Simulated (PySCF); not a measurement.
PySCF input (M06-2X/def2-TZVPD):

```python
from pyscf import gto, scf, dft

mol = gto.M(
    atom='''
    C     0.55798013   -0.80249177    0.02841444
    C    -0.70200109   -0.40341838    0.06593373
    F    -1.74277738   -1.28535688    0.18411089
    F    -1.29708299    0.83279059    0.00825950
    Cl    1.66016877    0.66520926   -0.13514250
    ''',
    basis='def2-tzvpd',
    charge=-1,
    spin=0,
    verbose=4,
)

mf = dft.RKS(mol, xc='m062x').density_fit(auxbasis='def2-universal-jkfit')
mf.grids.level = 4
mf.conv_tol = 1e-9
mf.max_cycle = 100
mf.max_memory = 1500
mf.kernel()
if not mf.converged:
    mf = mf.newton()
    mf.kernel(mf.make_rdm1())
mf.analyze()
```

End of the output:

```
Extra cycle  E= -736.082782877468  delta_E= -3.33e-11  |g|= 1.35e-05  |ddm|= 4.15e-05
converged SCF energy = -736.082782877468
**** SCF Summaries ****
Total Energy =                        -736.082782877467821
Nuclear Repulsion Energy =             197.431260219540462
One-electron Energy =                -1419.379723653588826
Two-electron Energy =                  485.865680556580514
Two-electron Coulomb Energy =          545.949214887898506
DFT Exchange-Correlation Energy =      -60.083534331318006
HOMO-LUMO gap [eV] =                     6.103225233210503
**** MO energy ****
MO #1   energy= -102.443470244616  occ= 2
MO #2   energy= -25.0838598589311  occ= 2
MO #3   energy= -25.082257861455   occ= 2
MO #4   energy= -10.4835329014208  occ= 2
MO #5   energy= -10.3553733854195  occ= 2
MO #6   energy= -9.60493512325205  occ= 2
MO #7   energy= -7.32645618114461  occ= 2
MO #8   energy= -7.32243370465589  occ= 2
MO #9   energy= -7.3220843498176   occ= 2
MO #10  energy= -1.2183640673958   occ= 2
MO #11  energy= -1.16063769603319  occ= 2
MO #12  energy= -0.743115507649549 occ= 2
MO #13  energy= -0.632428122145974 occ= 2
MO #14  energy= -0.509365301105089 occ= 2
MO #15  energy= -0.455241955799254 occ= 2
MO #16  energy= -0.417000896879064 occ= 2
MO #17  energy= -0.377694716912754 occ= 2
MO #18  energy= -0.352512388510215 occ= 2
MO #19  energy= -0.328614729306366 occ= 2
MO #20  energy= -0.277766950559775 occ= 2
MO #21  energy= -0.215333106691346 occ= 2
MO #22  energy= -0.202504689695976 occ= 2
MO #23  energy= -0.0992164130602457 occ= 2
MO #24  energy= -0.084407006273211 occ= 2
MO #25  energy= 0.139882385995331  occ= 0
MO #26  energy= 0.152645156003274  occ= 0
MO #27  energy= 0.169344722255967  occ= 0
MO #28  energy= 0.182860030655061  occ= 0
MO #29  energy= 0.191395632784143  occ= 0
MO #30  energy= 0.213699990532367  occ= 0
MO #31  energy= 0.21782432758245   occ= 0
MO #32  energy= 0.246257975412464  occ= 0
MO #33  energy= 0.249936591719585  occ= 0
MO #34  energy= 0.252328611470565  occ= 0
MO #35  energy= 0.266170601293485  occ= 0
MO #36  energy= 0.273756718237683  occ= 0
MO #37  energy= 0.277800605279189  occ= 0
MO #38  energy= 0.330938417345502  occ= 0
MO #39  energy= 0.354345524081388  occ= 0
MO #40  energy= 0.378536159434259  occ= 0
MO #41  energy= 0.394910204192005  occ= 0
MO #42  energy= 0.402080364759221  occ= 0
MO #43  energy= 0.409891868041817  occ= 0
MO #44  energy= 0.414853938128537  occ= 0
MO #45  energy= 0.43740887371617   occ= 0
MO #46  energy= 0.438967159546888  occ= 0
MO #47  energy= 0.455738013946744  occ= 0
MO #48  energy= 0.457872742537259  occ= 0
MO #49  energy= 0.473963443460841  occ= 0
MO #50  energy= 0.490684706709222  occ= 0
MO #51  energy= 0.499099766112182  occ= 0
MO #52  energy= 0.509793420768626  occ= 0
MO #53  energy= 0.542536189726213  occ= 0
MO #54  energy= 0.556151717428827  occ= 0
MO #55  energy= 0.56888072650838   occ= 0
MO #56  energy= 0.580925669946897  occ= 0
MO #57  energy= 0.583552247309085  occ= 0
MO #58  energy= 0.598210400653791  occ= 0
MO #59  energy= 0.622366654105494  occ= 0
MO #60  energy= 0.634484193565066  occ= 0
MO #61  energy= 0.639986875103634  occ= 0
MO #62  energy= 0.692355796991453  occ= 0
MO #63  energy= 0.699776591867789  occ= 0
MO #64  energy= 0.743636035074451  occ= 0
MO #65  energy= 0.753728233526404  occ= 0
MO #66  energy= 0.783789020222937  occ= 0
MO #67  energy= 0.803171694005247  occ= 0
MO #68  energy= 0.812684850300915  occ= 0
MO #69  energy= 0.813812480097797  occ= 0
MO #70  energy= 0.823689225001158  occ= 0
MO #71  energy= 0.834857528398765  occ= 0
MO #72  energy= 0.845321108904952  occ= 0
MO #73  energy= 0.85503416960331   occ= 0
MO #74  energy= 0.877015460686019  occ= 0
MO #75  energy= 0.881655772179811  occ= 0
MO #76  energy= 0.886973302096202  occ= 0
MO #77  energy= 0.893595102049771  occ= 0
MO #78  energy= 0.913462474537534  occ= 0
MO #79  energy= 0.938495569678815  occ= 0
MO #80  energy= 0.982239866216573  occ= 0
MO #81  energy= 1.00243202833362   occ= 0
MO #82  energy= 1.00727398876544   occ= 0
MO #83  energy= 1.02416251586691   occ= 0
MO #84  energy= 1.04057550620375   occ= 0
MO #85  energy= 1.08259406287653   occ= 0
MO #86  energy= 1.105196643469     occ= 0
MO #87  energy= 1.16616202243771   occ= 0
MO #88  energy= 1.21276927572718   occ= 0
MO #89  energy= 1.21720641796361   occ= 0
MO #90  energy= 1.23504264066672   occ= 0
MO #91  energy= 1.25705478820598   occ= 0
MO #92  energy= 1.26905918378151   occ= 0
MO #93  energy= 1.34220418399085   occ= 0
MO #94  energy= 1.41126208090127   occ= 0
MO #95  energy= 1.45877079682882   occ= 0
MO #96  energy= 1.45950545212179   occ= 0
MO #97  energy= 1.48467789573471   occ= 0
MO #98  energy= 1.50235870520962   occ= 0
MO #99  energy= 1.528879328873     occ= 0
MO #100 energy= 1.56902267704411   occ= 0
MO #101 energy= 1.59132894207115   occ= 0
MO #102 energy= 1.66898104130081   occ= 0
MO #103 energy= 1.79578778028903   occ= 0
MO #104 energy= 1.86145465838954   occ= 0
MO #105 energy= 1.92308575972569   occ= 0
MO #106 energy= 2.00099197715981   occ= 0
MO #107 energy= 2.09859886444916   occ= 0
[...]
```
